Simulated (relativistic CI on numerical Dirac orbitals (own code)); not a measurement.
# Cf³³⁺: q coefficients and field-shift factors

Computed by Dirac-Coulomb-Breit CI, separate exchange-only KLI orbitals for each configuration, derivatives by finite differences, unscaled Slater integrals, QED left out (own radial code, finite nucleus).

Configuration list (outside the closed core [Kr] 4d10 4f14): 5s²5p³, 5s5p⁴, 5s²5p²5d, 5p⁵, 5s²5p5d², 5s5p³5d, 5s²5p²5f, 5p³5d². Levels of other configurations are missing.

With x = (α/α₀)² − 1 an excitation energy changes as ω = ω₀ + qx; K = 2q/ω₀ is the relative enhancement. Terms are leading LS components, so labels can repeat. The field-shift factor is F = δν/δ⟨r²⟩ for the transition from the lowest level.

Lowest level 5s²5p³ ²P°3/2.

| Level | ω₀ (cm⁻¹) | q (cm⁻¹) | K | F (GHz/fm²) |
| --- | --- | --- | --- | --- |
| 5s²5p³ ⁴S°3/2 | 818474 | 1.271e+06 | 3.11 | -946 |
| 5s²5p³ ²D°5/2 | 849454 | 1.268e+06 | 2.98 | -944 |
| 5s²5p³ ²P°1/2 | 890622 | 1.27e+06 | 2.85 | -942 |
| 5s²5p²5d ²D3/2 | 1006747 | 49820 | 0.099 | 57.6 |
| 5s²5p²5d ²D5/2 | 1199510 | 237200 | 0.395 | -48.1 |
| 5s5p⁴ ⁴P5/2 | 1485551 | 1.413e+06 | 1.9 | -6460 |
| 5s5p⁴ ²S1/2 | 1574907 | 1.44e+06 | 1.83 | -6490 |
| 5s5p⁴ ²P3/2 | 1587008 | 1.424e+06 | 1.79 | -6240 |
| 5s²5p³ ²P°3/2 | 1714953 | 2.542e+06 | 2.96 | -1920 |
| 5s²5p²5d ⁴F5/2 | 1824886 | 1.318e+06 | 1.44 | -858 |
| 5s²5p²5d ⁴D1/2 | 1827822 | 1.323e+06 | 1.45 | -881 |
| 5s²5p²5d ⁴F3/2 | 1828561 | 1.327e+06 | 1.45 | -953 |
| 5s²5p²5d ²G7/2 | 1856804 | 1.318e+06 | 1.42 | -843 |
| 5s²5p²5d ²D5/2 | 1939372 | 1.303e+06 | 1.34 | -902 |
| 5s²5p²5d ²D3/2 | 1948180 | 1.309e+06 | 1.34 | -1200 |
| 5s²5p²5d ²P1/2 | 1954309 | 1.312e+06 | 1.34 | -1050 |
| 5s²5p²5d ⁴D7/2 | 1973406 | 1.474e+06 | 1.49 | -826 |
| 5s²5p²5d ²G9/2 | 2008963 | 1.47e+06 | 1.46 | -822 |
| 5s²5p²5d ²P3/2 | 2010759 | 1.53e+06 | 1.52 | -1160 |
| 5s²5p²5d ²F5/2 | 2022900 | 1.511e+06 | 1.49 | -1050 |
| 5s²5p²5d ²F7/2 | 2099082 | 1.482e+06 | 1.41 | -835 |
| 5s²5p²5d ²D5/2 | 2099168 | 1.469e+06 | 1.4 | -958 |
| 5s²5p²5d ²D3/2 | 2109343 | 1.489e+06 | 1.41 | -921 |

At this charge energies of transitions that change n are usually good to better than 1 %, and those within a shell (Δn = 0) to a few per cent.
